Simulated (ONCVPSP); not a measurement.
**thorium (Th): ONCV pseudisation with PBE, scalar-relativistic reference atom.**

- Element: thorium
- Generator: ONCVPSP 4.0.1
- Type: optimised norm-conserving Vanderbilt (ONCV)
- Functional: PBE
- Relativity: scalar-relativistic
- Frozen core: [Xe] 4f14 5d10
- Valence charge: 12
- Reference configuration: 6s2 6p6 6d2 7s1.5 (charge +0.5)
- Partial waves: 6s+7s: rc 2.55 bohr, ncon 4, nbas 8, qcut 5.7 1/bohr, 2 projectors; 6p: rc 2.45 bohr, ncon 3, nbas 7, qcut 6.2 1/bohr, 2 projectors, debl 1.8 Ha; 6d: rc 3.90 bohr, ncon 4, nbas 8, qcut 4.9 1/bohr, 2 projectors, debl 2.1 Ha; f scattering state at 0.07 Ha: rc 2.45 bohr, ncon 4, nbas 8, qcut 5 1/bohr, 3 projectors, debl 2.8 Ha
- Local potential: polynomial inside 2.25 bohr (lpopt 5, dvloc0 2 Ha)
- Core correction: polynomial model core, fcfact 0.45

In the f channel the program set the typed energies aside and used -0.245, 2.555, 5.355 Ha.

Poles of the logarithmic derivatives, all-electron (AE) and pseudo (PS). s: poles at -1.6, 2.5 (AE) and -1.6, 2.4 (PS) Ha. p: poles at -0.5, 4.3 (AE) and -0.5, 4.2 (PS) Ha. d: poles at -0.1, 1.5, 4.0 (AE) and -0.1, 1.5, 3.8 (PS) Ha. f: poles at -0.1, 3.1 (AE) and -0.1, 3.1 (PS) Ha. Test radii: s 2.59, p 2.49, d 3.96, f 2.49 bohr.

- Cutoffs needed: 12 Ha and 14 Ha (the cutoffs (Ha) at which the residual kinetic energy of the hardest occupied pseudo-wave falls to 1 and 0.1 mHa per electron) The cutoffs count occupied waves only; projector 2 of the f channel, the hardest unoccupied one, needs 56 Ha at the loose tolerance.
- Ghost test: no bound ghost flagged; no localised positive-energy state flagged
- Largest excitation error: -20 meV (all-electron minus pseudo) for 6s2 6p6 6d3 7s0, out of 4 test configurations
- rms error of d²Exc/dni dnj: 3.97 mHa without and 0.95 mHa with the model core

The ONCVPSP run behind this took 5.1 s on one thread (processor not recorded).
